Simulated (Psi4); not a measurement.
Input for Psi4:
```
memory 2 GB

molecule {
1 1
O     1.21306943   -0.14410509   -0.06170642
C     0.10887143   -0.00061822   -0.02177577
O    -1.06740096    0.07785148    0.11883730
H    -1.81857638    0.53373819   -0.32639241
}

set {
  basis 6-31g**
}

energy('lccd')
print_variables()
```

Question: What does this run give for the number of basis functions, nuclear repulsion energy?

Answer: 
```
Item                           Result
-------------------------  ----------
number of basis functions          50
nuclear repulsion energy   66.1520 Eh
```
